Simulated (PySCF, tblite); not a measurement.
Isomers of C6H7NS. Computed values, GFN2-xTB/tblite, gas phase, harmonic and unscaled. This tight-binding method is rough: wavenumbers can miss measured ones by several per cent, in bad cases by 10 to 20. Modes of hydrogen on sulfur can be 10 to 20 % off. One conformer each.

Electronic energies: PBE0/pcSseg-1 single points on the GFN2-xTB geometries (PySCF, gas phase).

```tsv
SMILES	electronic energy, lowest = 0 (kJ/mol)
N#C[C@H]1C=CSCC1	0.0
C=Nc1cscc1C	6.9
N#CC1(S)CC=CC1	31.3
```

Problem. How do GFN2-xTB zero-point energies change the relative energies?

Solution. 
| SMILES | ZPE (kJ/mol) | of it from modes above 1550 cm⁻¹ | electronic (kJ/mol) | with ZPE, lowest = 0 (kJ/mol) | lowest mode (cm⁻¹) | rings |
| --- | --- | --- | --- | --- | --- | --- |
| N#C[C@H]1C=CSCC1 | 301.1 | 150.1 | 0.0 | 0.0 | 62 | 1 |
| C=Nc1cscc1C | 294.4 | 147.6 | 6.9 | 0.3 | 61 | 1 |
| N#CC1(S)CC=CC1 | 290.8 | 147.3 | 31.3 | 21.0 | 32 | 1 |

The zero-point energies span 10.3 kJ/mol, from `N#CC1(S)CC=CC1` to `N#C[C@H]1C=CSCC1`. The order is unchanged.

Problem. And how do the electronic energies of GFN2-xTB itself compare?

Solution. `N#C[C@H]1C=CSCC1` 40.9; `C=Nc1cscc1C` 0.0; `N#CC1(S)CC=CC1` 52.9 kJ/mol, lowest = 0. Against the energies above, taken from the same isomer `N#C[C@H]1C=CSCC1`, the largest difference is 47.8 kJ/mol.

Problem. What do entropy and thermal enthalpy add at 298.15 K and 1 bar (rigid rotor, harmonic oscillator, one conformer each)?

Solution. 
| SMILES | point group | symmetry number | S (J/(mol K)) | H − H(0) (kJ/mol) | ZPE + H − H(0) − TS (kJ/mol) |
| --- | --- | --- | --- | --- | --- |
| N#C[C@H]1C=CSCC1 | C1 | 1 | 362.9 | 22.52 | 215.4 |
| C=Nc1cscc1C | C1 | 1 | 375.9 | 24.29 | 206.6 |
| N#CC1(S)CC=CC1 | C1 | 1 | 379.9 | 24.37 | 201.9 |

Wall-clock times with 15 atoms in the input, where recorded: PBE0/pcSseg-1 NMR shielding in PySCF (3 runs), 39 to 43 s each. They ran on one thread of Arm Neoverse N1 (where recorded). Some hosts were shared with other jobs.
